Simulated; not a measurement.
A set of 12 reactions (isomerisation), with CCSD(T)/CBS values in kJ/mol:

```tsv
reaction	ΔE
`C=CB[SiH2][SiH3]` → `BC1C[SiH2][SiH2]1`	-20.7
`O[SiH2]/N=C/F` → `OC1(F)N[SiH2]1`	252.4
`O=C([SiH3])[SeH]` → `C1O[SiH2][Se]1`	-155.2
`O=C1SC1O` → `O=C1OCS1`	-77.7
`[CH3][Al]1[CH2][CH2]1` → `C1[CH2][AlH][CH2]1`	-47.7
`C=C=[N][AlH2]` → `C[C]1=[N][AlH]1`	94.6
`C=NCN[SiH3]` → `C=N[SiH2]NC`	-84.3
`[CH3][Al]([NH2])[SH]` → `NC[S][AlH2]`	235.7
`CC(N)N[SiH3]` → `CC(N)[SiH2]N`	-37.2
`O[SiH2]OBF` → `BO[SiH](O)F`	-6.0
`O/C(S)=[CH]\[GeH3]` → `CC(=S)[O][GeH3]`	-71.8
`CB[SiH2]Cl` → `BC[SiH2]Cl`	-36.0
```

Computed with an electronic-structure code on PBE0-D4/def2-TZVP structures; ΔE is electronic, products minus reactants. CCSD(T)/CBS adds triple-zeta CCSD(T) − MP2 to the extrapolated MP2 energy (def2 sets, frozen cores). This one scheme is used for every species. Double bonds are as drawn, so ΔE can hold a change between cis and trans. DFT in def2-TZVPP. For Ge, Se outer-core shells are correlated without core-valence functions, which leaves a few kJ/mol of doubt a bond. Scalar relativity is left out up to krypton. Each species was taken in one conformer, which may not be the lowest.

(1) Give the mean, mean absolute and largest difference (level minus CCSD(T)/CBS, kJ/mol) for: PBE-D4, r2SCAN-D4, ωB97X-V, ωB97M-V, B2PLYP, PBE, PBE0, MP2/def2-TZVPP, SCS-MP2/def2-TZVPP, CCSD/def2-TZVPP, HF/def2-QZVPP, MP2/def2-QZVPP, SCS-MP2/def2-QZVPP, CCSD/CBS(def2). (Estimate.)

The largest T1 diagnostic in the set is 0.018, for `O=C1SC1O` (customary mark 0.02).

CCSD(T)/CBS is a level of theory with its own doubt, and the functionals carry their triple-zeta basis error, so these figures describe this set and don't rank the functionals.

## Answers

(1) The calculation gave: 
```tsv
level	mean	mean absolute	largest
PBE-D4	3.5	11.5	32.4
r2SCAN-D4	3.9	6.4	19.1
ωB97X-V	-2.0	5.9	-13.5
ωB97M-V	-1.4	3.8	-10.3
B2PLYP	5.7	7.1	19.0
PBE	4.9	11.8	33.1
PBE0	0.3	6.8	-23.1
MP2/def2-TZVPP	-1.2	5.1	-18.2
SCS-MP2/def2-TZVPP	1.2	4.2	13.2
CCSD/def2-TZVPP	2.1	3.9	9.4
HF/def2-QZVPP	7.3	17.5	54.9
MP2/def2-QZVPP	-2.5	5.7	-21.3
SCS-MP2/def2-QZVPP	0.0	3.8	12.6
CCSD/CBS(def2)	0.1	2.7	-6.4
```

Wall times of runs on species here (7 to 15 atoms): PBE-D4/def2-TZVPP single point (24 runs), 1.9 to 12 s each; r2SCAN-D4/def2-TZVPP single point (24 runs), 3.6 to 20 s each; B97M-V/def2-TZVPP single point (16 runs), 7 to 16 s each; wB97M-V/def2-TZVPP single point (24 runs), 9 to 41 s each; PBE0-D4/def2-TZVP relaxation (24 runs), 18 s to 3.3 min each; PBE0-D4/def2-TZVP vibrational analysis (16 runs), 80 s to 4.5 min each. They ran on 2 to 4 threads of various Arm Neoverse and Intel Xeon processors (where recorded). Some hosts were shared, and the program was a development build.
